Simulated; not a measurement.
Q: Isoelectronic series with 91 electrons, each ion in its NIST ground configuration. Calculated with a radial shooting solver on a logarithmic mesh with Libxc functionals: scalar-relativistic Kohn-Sham, PBE, spin-polarised, spherical densities, finite nucleus; open shells are filled with parallel spins first (spin-orbit coupling, left out, can overturn this in heavy ions); Fermi nuclear charge, rms radius of each element as measured or else 0.836 A^(1/3) + 0.57 fm. Total energies (hartree) and orbital eigenvalues (hartree) (* marks an orbital that is empty in some or all of the ions):

ion,configuration,E (hartree),5f down*,6d down*,6d up*,5f up,7s down*
Pa,[Rn] 5f2 6d1 7s2,-27190.6171,-0.05965,-0.06919,-0.09880,-0.10312,-0.13973
Md10+,[Rn] 5f5,-35580.4705,-6.43238,-4.56504,-4.61400,-6.58855,-3.94204
Sg15+,[Rn] 5f5,-40379.1130,-11.87532,-8.33420,-8.38946,-12.05782,-7.11251

Estimate the row of Cm5+ ([Rn] 5f5).

A: E (hartree) -31194.5591; 5f down* -2.23903; 6d down* -1.67997; 6d up* -1.72349; 5f up -2.36319; 7s down* -1.53969.

Timing: 4 timed runs behind this took 0.32 to 0.33 s of wall time each, on one thread (processor not recorded).
